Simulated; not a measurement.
A nudged elastic band was laid between two geometries of C₂H₄BFO (9 atoms, charge 0, multiplicity 1).

The calculation used RKS PBE-D4/6-31G* in the program.

```yaml
movable_images: 5
climbing_image: yes
spring: 5.0 eV/Å²
optimiser: quadratic models (default)
start_path: IDPP
force_threshold: 0.03 eV/Å
iteration_limit: 60
end_points: relaxed
```

Initial state:

```xyz
9
Properties=species:S:1:pos:R:3
O -2.042 -0.507 0.651
C -0.804 -0.549 0.112
C 0.144 0.426 0.123
B 1.485 0.156 -0.555
F 2.454 1.091 -0.570
H -2.161 0.373 1.072
H -0.634 -1.520 -0.368
H -0.083 1.382 0.620
H 1.730 -0.898 -1.102
```

Final state:

```xyz
9
Properties=species:S:1:pos:R:3
O -1.967 -0.059 0.807
C -0.780 -0.314 0.201
C 0.232 0.588 0.154
B 1.522 0.189 -0.557
F 2.564 1.038 -0.639
H -2.545 -0.844 0.720
H -0.677 -1.308 -0.260
H 0.076 1.564 0.631
H 1.663 -0.900 -1.074
```

Problem. Which bonds break or form, and what moves?

Solution. No bond is made or broken. The dihedral H6–O1–C2–C3 goes from 0 to 180°.

Problem. What energy profile does the band end with?

Solution. The run converged. The highest image is number 3 of 0 to 6, 0.47 eV above the first end and 0.37 eV above the last; the last end lies 0.09 eV above the first. A vibrational analysis at the climbing image gives one clearly imaginary mode, 613i cm⁻¹: a first-order saddle point.

```json
{"image": "0", "path coordinate (Å)": "0.00", "energy (eV)": "0.00", "dihedral H6–O1–C2–C3 (°)": "0"}
{"image": "1", "path coordinate (Å)": "0.37", "energy (eV)": "0.06", "dihedral H6–O1–C2–C3 (°)": "17"}
{"image": "2", "path coordinate (Å)": "0.74", "energy (eV)": "0.31", "dihedral H6–O1–C2–C3 (°)": "52"}
{"image": "3", "path coordinate (Å)": "1.11", "energy (eV)": "0.47", "dihedral H6–O1–C2–C3 (°)": "90"}
{"image": "4", "path coordinate (Å)": "1.49", "energy (eV)": "0.33", "dihedral H6–O1–C2–C3 (°)": "126"}
{"image": "5", "path coordinate (Å)": "1.88", "energy (eV)": "0.15", "dihedral H6–O1–C2–C3 (°)": "158"}
{"image": "6", "path coordinate (Å)": "2.26", "energy (eV)": "0.09", "dihedral H6–O1–C2–C3 (°)": "180"}
```

Problem. What is the geometry of the highest image?

Solution. 
```xyz
9
Properties=species:S:1:pos:R:3
O -1.910 -0.356 0.989
C -0.773 -0.458 0.220
C 0.261 0.414 0.258
B 1.506 0.130 -0.600
F 2.545 0.980 -0.598
H -2.587 0.166 0.513
H -0.723 -1.370 -0.398
H 0.169 1.297 0.905
H 1.601 -0.849 -1.306
```

Problem. What are the harmonic wavenumbers there?

Solution. 613i, 112, 179, 288, 410, 509, 796, 887, 966, 1039, 1075, 1100, 1161, 1204, 1336, 1375, 1640, 2560, 3045, 3095, 3643 cm⁻¹.

Run time: 100 s on 1 thread of Arm Neoverse V1, with other jobs on the host, peak memory 0.11 GiB.
